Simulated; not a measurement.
CH5InOSi, relaxed with RKS PBE-D4/def2-SVP from a rough embedded geometry. The force threshold is 0.03 eV/Å; the program also tests the step.

Total charge 0; spin multiplicity 1. In takes the def2 core potential. The bonds changed during the relaxation, so this is another structure than the one it started from.

Start:

```xyz
9

O     1.679    0.495   -0.560
Si    0.240    0.244    0.311
C    -0.606   -1.208   -0.445
In   -1.854    0.734    0.987
H     2.045    1.401   -0.166
H     0.557   -0.027    1.739
H    -0.980   -1.007   -1.436
H     0.135   -2.112   -0.494
H    -1.217    1.481    0.064
```

```json
{"step": "1", "energy (eV)": "-16198.8719", "largest force (eV/Å)": "15.270", "largest move (Å)": "0.000"}
{"step": "2", "energy (eV)": "-16202.3665", "largest force (eV/Å)": "6.430", "largest move (Å)": "0.195"}
{"step": "3", "energy (eV)": "-16204.0257", "largest force (eV/Å)": "2.131", "largest move (Å)": "0.198"}
{"step": "4", "energy (eV)": "-16204.7045", "largest force (eV/Å)": "0.632", "largest move (Å)": "0.195"}
{"step": "5", "energy (eV)": "-16205.0051", "largest force (eV/Å)": "0.499", "largest move (Å)": "0.198"}
{"step": "6", "energy (eV)": "-16205.1856", "largest force (eV/Å)": "0.483", "largest move (Å)": "0.196"}
{"step": "7", "energy (eV)": "-16205.2881", "largest force (eV/Å)": "0.307", "largest move (Å)": "0.195"}
{"step": "8", "energy (eV)": "-16205.3555", "largest force (eV/Å)": "0.209", "largest move (Å)": "0.200"}
{"step": "9", "energy (eV)": "-16205.4108", "largest force (eV/Å)": "0.153", "largest move (Å)": "0.200"}
{"step": "10", "energy (eV)": "-16205.4463", "largest force (eV/Å)": "0.121", "largest move (Å)": "0.199"}
{"step": "11", "energy (eV)": "-16205.4674", "largest force (eV/Å)": "0.087", "largest move (Å)": "0.199"}
{"step": "12", "energy (eV)": "-16205.4736", "largest force (eV/Å)": "0.039", "largest move (Å)": "0.149"}
{"step": "13", "energy (eV)": "-16205.4745", "largest force (eV/Å)": "0.051", "largest move (Å)": "0.054"}
{"step": "14", "energy (eV)": "-16205.4751", "largest force (eV/Å)": "0.054", "largest move (Å)": "0.094"}
{"step": "15", "energy (eV)": "-16205.4755", "largest force (eV/Å)": "0.045", "largest move (Å)": "0.025"}
{"step": "16", "energy (eV)": "-16205.4757", "largest force (eV/Å)": "0.025", "largest move (Å)": "0.018"}
```

End:

```xyz
9

O     1.798    0.473   -0.654
Si    0.370    0.493    0.254
C    -0.791   -0.833   -0.297
In   -2.821   -0.917    0.792
H     2.431    1.171   -0.412
H     0.688    0.317    1.727
H    -1.041   -0.716   -1.376
H    -0.335   -1.839   -0.161
H    -0.299    1.850    0.127
```

Hardware: 4 threads of a server CPU on a shared host. Wall time 18 s, peak host memory 0.16 GiB.
